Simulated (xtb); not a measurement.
xtb input (GFN2-xTB):

```bash
xtb mol.xyz --gfn 2 --sp --chrg 1 --uhf 0
```
mol.xyz:
```
4

Ge     0.22730056    -0.19776560    -0.01407944
F      0.78367187     1.44501103     0.01262969
F     -0.84716950    -0.33099937    -1.36934336
F     -0.74468214    -0.41084510     1.40677390
```

Output:

```
           -------------------------------------------------
          |                Calculation Setup                |
           -------------------------------------------------

           -------------------------------------------------
          |                 G F N 2 - x T B                 |
           -------------------------------------------------

        Reference                      10.1021/acs.jctc.8b01176
      * Hamiltonian:
        H0-scaling (s, p, d)           1.850000    2.230000    2.230000
        zeta-weighting                 0.500000
      * Dispersion:
        s8                             2.700000
        a1                             0.520000
        a2                             5.000000
        s9                             5.000000
      * Repulsion:
        kExp                           1.500000    1.000000
        rExp                           1.000000
      * Coulomb:
        alpha                          2.000000
        third order                    shell-resolved
        anisotropic                    true
        a3                             3.000000
        a5                             4.000000
        cn-shift                       1.200000
        cn-exp                         4.000000
        max-rad                        5.000000

          ...................................................
          :                      SETUP                      :
          :.................................................:
          :  # basis functions                  22          :
          :  # atomic orbitals                  21          :
          :  # shells                            9          :
          :  # electrons                        24          :
          :  max. iterations                   250          :
          :  Hamiltonian                  GFN2-xTB          :
          :  restarted?                      false          :
          :  GBSA solvation                  false          :
          :  PC potential                    false          :
          :  electronic temp.          300.0000000     K    :
          :  accuracy                    1.0000000          :
          :  -> integral cutoff          0.2500000E+02      :
          :  -> integral neglect         0.1000000E-07      :
          :  -> SCF convergence          0.1000000E-05 Eh   :
          :  -> wf. convergence          0.1000000E-03 e    :
          :  Broyden damping             0.4000000          :
          :  net charge                          1          :
          :  unpaired electrons                  0          :
          ...................................................

 iter      E             dE          RMSdq      gap      omega  full diag
   1    -13.6902008 -0.136902E+02  0.198E+01    0.60       0.0  T
   2    -13.4932495  0.196951E+00  0.156E+01    9.46       1.0  T
   3    -15.6100822 -0.211683E+01  0.725E+00    1.94       1.0  T
   4    -15.5445883  0.654939E-01  0.469E+00    1.66       1.0  T
   5    -15.6117645 -0.671762E-01  0.145E+00    2.30       1.0  T
   6    -15.6181120 -0.634758E-02  0.802E-01    2.22       1.0  T
   7    -15.6204141 -0.230204E-02  0.323E-01    2.10       1.0  T
   8    -15.6206515 -0.237428E-03  0.953E-02    2.11       1.0  T
   9    -15.6206850 -0.334854E-04  0.149E-02    2.12       3.4  T
  10    -15.6206857 -0.714536E-06  0.297E-03    2.12      16.8  T
  11    -15.6206858 -0.339589E-07  0.530E-04    2.12      94.3  T
  12    -15.6206858 -0.827781E-09  0.317E-04    2.12     157.5  T

   *** convergence criteria satisfied after 12 iterations ***

         #    Occupation            Energy/Eh            Energy/eV
      -------------------------------------------------------------
         1        2.0000           -1.1819641             -32.1629
       ...           ...                  ...                  ...
         6        2.0000           -0.8735481             -23.7705
         7        2.0000           -0.8661961             -23.5704
         8        2.0000           -0.8557627             -23.2865
         9        2.0000           -0.8557627             -23.2865
        10        2.0000           -0.8456708             -23.0119
        11        2.0000           -0.8456707             -23.0119
        12        2.0000           -0.8447225             -22.9861 (HOMO)
        13                         -0.7666465             -20.8615 (LUMO)
        14                         -0.4738738             -12.8948
        15                         -0.4738738             -12.8948
        16                         -0.4186117             -11.3910
        17                         -0.3088716              -8.4048
       ...                                ...                  ...
        21                          0.4025489              10.9539
      -------------------------------------------------------------
                  HL-Gap            0.0780760 Eh            2.1246 eV
             Fermi-level           -0.8056845 Eh          -21.9238 eV

 SCC (total)                   0 d,  0 h,  0 min,  0.007 sec
 SCC setup                      ...        0 min,  0.000 sec (  2.905%)
 Dispersion                     ...        0 min,  0.000 sec (  1.113%)
 classical contributions        ...        0 min,  0.000 sec (  0.526%)
 integral evaluation            ...        0 min,  0.001 sec ( 13.544%)
 iterations                     ...        0 min,  0.004 sec ( 55.746%)
 molecular gradient             ...        0 min,  0.001 sec ( 18.772%)
 printout                       ...        0 min,  0.000 sec (  6.892%)

         :::::::::::::::::::::::::::::::::::::::::::::::::::::
         ::                     SUMMARY                     ::
         :::::::::::::::::::::::::::::::::::::::::::::::::::::
         :: total energy             -15.610733806661 Eh    ::
         :: gradient norm              0.038368334523 Eh/a0 ::
         :: HOMO-LUMO gap              2.124555029895 eV    ::
         ::.................................................::
         :: SCC energy               -15.620685667089 Eh    ::
         :: -> isotropic ES            0.125684722282 Eh    ::
         :: -> anisotropic ES          0.003212595472 Eh    ::
         :: -> anisotropic XC         -0.003182651311 Eh    ::
         :: -> dispersion             -0.001257144368 Eh    ::
         :: repulsion energy           0.009951860428 Eh    ::
         :: add. restraining           0.000000000000 Eh    ::
         :: total charge               1.000000000000 e     ::
         :::::::::::::::::::::::::::::::::::::::::::::::::::::

           -------------------------------------------------
          |                Property Printout                |
           -------------------------------------------------

    * Orbital Energies and Occupations

         #    Occupation            Energy/Eh            Energy/eV
      -------------------------------------------------------------
         1        2.0000           -1.1819641             -32.1629
         2        2.0000           -1.1549380             -31.4275
         3        2.0000           -1.1549380             -31.4275
         4        2.0000           -0.9880695             -26.8867
         5        2.0000           -0.8735481             -23.7705
         6        2.0000           -0.8735481             -23.7705
         7        2.0000           -0.8661961             -23.5704
         8        2.0000           -0.8557627             -23.2865
         9        2.0000           -0.8557627             -23.2865
        10        2.0000           -0.8456708             -23.0119
        11        2.0000           -0.8456707             -23.0119
        12        2.0000           -0.8447225             -22.9861 (HOMO)
Note: The following floating-point exceptions are signalling: IEEE_DENORMAL
normal termination of xtb
        13                         -0.7666465             -20.8615 (LUMO)
        14                         -0.4738738             -12.8948
        15                         -0.4738738             -12.8948
        16                         -0.4186117             -11.3910
        17                         -0.3088716              -8.4048
        18                         -0.3088716              -8.4048
        19                         -0.2409518              -6.5566
        20                          0.4025489              10.9539
        21                          0.4025489              10.9539
      -------------------------------------------------------------
                  HL-Gap            0.0780760 Eh            2.1246 eV
             Fermi-level           -0.8056845 Eh          -21.9238 eV

     #   Z          covCN         q      C6AA      α(0)
     1  32 Ge       2.148     0.696   232.057    31.583
     2   9 F        0.716     0.101     8.553     3.453
     3   9 F        0.716     0.101     8.553     3.453
     4   9 F        0.716     0.101     8.553     3.453

 Mol. C6AA /au·bohr⁶  :        542.929709
 Mol. C8AA /au·bohr⁸  :      31975.580397
 Mol. α(0) /au        :         41.943000

Wiberg/Mayer (AO) data.
largest (>0.10) Wiberg bond orders for each atom

 ---------------------------------------------------------------------------
     #   Z sym  total        # sym  WBO       # sym  WBO       # sym  WBO
 ---------------------------------------------------------------------------
     1  32 Ge   3.731 --     3 F    1.244     4 F    1.244     2 F    1.244
     2   9 F    1.648 --     1 Ge   1.244     3 F    0.202     4 F    0.202
     3   9 F    1.648 --     1 Ge   1.244     4 F    0.202     2 F    0.202
     4   9 F    1.648 --     1 Ge   1.244     3 F    0.202     2 F    0.202
 ---------------------------------------------------------------------------

Topologies differ in total number of bonds
Writing topology from bond orders to xtbtopo.mol

molecular dipole:
                 x           y           z       tot (Debye)
 q only:        0.144      -0.125      -0.009
   full:        0.805      -0.701      -0.050       2.716
molecular quadrupole (traceless):
                xx          xy          yy          xz          yz          zz
 q only:       -0.364       0.766      -0.150       0.055      -0.047       0.514
  q+dip:        0.241      -0.507       0.099      -0.036       0.031      -0.340
   full:        0.969      -2.041       0.399      -0.145       0.126      -1.368

           -------------------------------------------------
          | TOTAL ENERGY              -15.610733806661 Eh   |
          | GRADIENT NORM               0.038368334523 Eh/α |
          | HOMO-LUMO GAP               2.124555029895 eV   |
           -------------------------------------------------

------------------------------------------------------------------------
------------------------------------------------------------------------
 total:
 SCF:
```

This state (charge 1, singlet) is run at the relaxed geometry of the species with charge 0 and multiplicity 2.
